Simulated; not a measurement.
Compare A (`FB1CC=N1`) with its isomer B (`F/C=C1/BN1`).

Computed with an electronic-structure code on PBE0-D4/def2-TZVP structures; ΔE is electronic, products minus reactants. CCSD(T)/CBS is the MP2 limit (def2-TZVPP, def2-QZVPP) plus CCSD(T) − MP2 in def2-TZVPP, frozen cores. DFT in def2-TZVPP. B3LYP here is the variant with VWN-RPA as its local correlation; programs differ in this.

Which is lower in electronic energy at CCSD(T)/CBS, and by how much? (An estimate is asked.)

The calculation gave: A, by 61.5 kcal/mol.

Give E(B) − E(A) in kcal/mol with CCSD(T)/def2-TZVPP, BLYP-D4, HF/def2-TZVPP, LDA (SPW92), B3LYP-D4, PBE0-D4, MP2/def2-TZVPP. (Best estimate.)

The program gave: CCSD(T)/def2-TZVPP 62.7, BLYP-D4 53.8, HF/def2-TZVPP 67.0, LDA (SPW92) 52.6, B3LYP-D4 56.7, PBE0-D4 58.2, MP2/def2-TZVPP 63.6. None reverses the order clearly.

Does the order hold for the free energy at 298.15 K (harmonic terms from PBE0-D4)? (Best estimate.)

Computed: Yes: G(B) − G(A) = +60.3 kcal/mol. Modes under 60 cm⁻¹, often nearly free rotors, make the harmonic entropy too high.

Largest T1 diagnostic: 0.014.

From r2SCAN to r2SCAN0 (25 % exact exchange), in def2-TZVPP and without D4, E(B) − E(A) moves by +2.7 kcal/mol. At CCSD(T), def2-SVP lies +2.2 kcal/mol from the extrapolated value and def2-TZVPP +1.2 kcal/mol.

Wall times of runs on species here (8 atoms): BLYP-D4/def2-TZVPP single point (2 runs), 1.8 to 2.3 s each; CCSD(T)/def2-SVP single point (2 runs), 2.9 s each; PBE0-D4/def2-TZVP relaxation (2 runs), 31 to 47 s each; PBE0-D4/def2-TZVP vibrational analysis (2 runs), 89 to 95 s each. They ran on 2 threads of Arm Neoverse V2 or Intel Xeon Platinum 8488C. The hosts were shared, so the times are rough. The program was a development build.
